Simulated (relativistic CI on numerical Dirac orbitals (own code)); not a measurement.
Slater and spin-orbit integrals, Rg XXXV

These numbers are calculated, not measured: Dirac-Coulomb-Breit CI, separate exchange-only KLI orbitals for each configuration, QED by a radiative potential, unscaled Slater integrals (own radial code, finite nucleus).

Slater integrals F^k, G^k are unscaled and averaged over j, outside the closed core [Kr] 4d10 4f14; ζ comes from projecting the Hamiltonian with its Breit term on Σ l·s of the shell.

- 5s²5p⁶5d⁹: ζ(5d) = 113030 cm⁻¹; <r>(5d) = 0.5458, <r^2>(5d) = 0.3352 (bohr units).
- 5s²5p⁶5d⁸5f: F^2(5d,5d) = 189870, F^4(5d,5d) = 131500, ζ(5d) = 113270, F^2(5d,5f) = 181380, F^4(5d,5f) = 124300, G^1(5d,5f) = 223600, G^3(5d,5f) = 144440, G^5(5d,5f) = 105970, ζ(5f) = 20399 cm⁻¹; <r>(5d) = 0.5456, <r^2>(5d) = 0.335, <r>(5f) = 0.5788, <r^2>(5f) = 0.3799 (bohr units).
- 5s²5p⁵5d¹⁰: ζ(5p) = 1.1966e+06 cm⁻¹; <r>(5p) = 0.4978, <r^2>(5p) = 0.2786 (bohr units).

(1) Give the Racah parameters of the d shell in 5s²5p⁶5d⁸5f.

Averages of the first 10 configurations, taken without configuration mixing, which lowers the lowest level and can move excited configurations by several eV; other configurations of the list can lie among them:

```tsv
Configuration	Parity	States	Average energy above the lowest level (eV)
5s²5p⁶5d⁹	even	10	15.6
5s²5p⁶5d⁸5f	odd	630	236.3
5s²5p⁵5d¹⁰	odd	6	287.0
5s²5p⁶5d⁸6s	even	90	265.8
5s²5p⁶5d⁸5g	even	810	448.9
5s²5p⁵5d⁹5f	even	840	505.9
5s5p⁶5d¹⁰	even	2	549.7
5s²5p⁶5d⁷5f6s	odd	3360	487.8
5s²5p⁶5d⁸6p	odd	270	377.8
5s²5p⁵5d⁹5g	odd	1080	718.9
```

Answers

(1) B = F²/49 − 5F⁴/441 = 2384 cm⁻¹ and C = 35F⁴/441 = 10437 cm⁻¹.

The run behind this took 4.6 s of wall time on one thread of Arm Neoverse N1. The host was shared with other jobs.
